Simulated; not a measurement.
GaH2(NMe2) (C₂H₈GaN), relaxed as a singlet with RKS B3LYP-D4/def2-SVP, starting from the GFN2-xTB geometry. Force threshold 0.02 eV/Å.

Another isomer (singlet) lies 1.27 eV lower at PBE0-D4/def2-TZVP; other spin states weren't run for this one.

Start:

Cartesian coordinates in Å:
```
C -0.2542 1.3443 -0.3798
C -0.9515 -0.9836 -0.3902
Ga 1.5315 -0.4600 0.9788
N 0.0443 -0.0152 0.0253
H 1.7300 -1.9573 1.3346
H 2.4972 0.6920 1.3651
H -0.3219 1.4306 -1.4715
H 0.5521 1.9966 -0.0264
H -1.2015 1.6926 0.0501
H -0.6399 -1.9735 -0.0401
H -1.9357 -0.7540 0.0365
H -1.0503 -1.0125 -1.4824
```

Problem. Estimate the energy that the relaxation releases and the steps that it takes.

Solution. 0.03 eV, in 4 steps; 11 s on 2 threads of Arm Neoverse V1 on a shared host. No frequencies were taken in this run, so the end may be a saddle point.

Problem. Does the start keep its bonding and symmetry?

Solution. By distances, no bond broke or formed. The bond that changes most is Ga3–H5, from 1.55 to 1.57 Å (atoms count from 1). Point group C2v at the start, C2v at the end, both within 0.05 Å.

Problem. Predict the relaxed structure.

Solution. 
```xyz
12

C    -0.248    1.337   -0.373
C    -0.938   -0.981   -0.383
Ga    1.558   -0.468    0.993
N     0.059   -0.018    0.037
H     1.717   -1.986    1.342
H     2.517    0.714    1.358
H    -0.326    1.424   -1.476
H     0.533    2.037   -0.036
H    -1.215    1.683    0.045
H    -0.669   -1.996   -0.054
H    -1.939   -0.744    0.033
H    -1.049   -1.002   -1.487
```
Bond lengths: 2 × C–N 1.45 Å; 1 × Ga–N 1.83 Å; 6 × C–H 1.10 to 1.11 Å; 2 × Ga–H 1.57 Å.
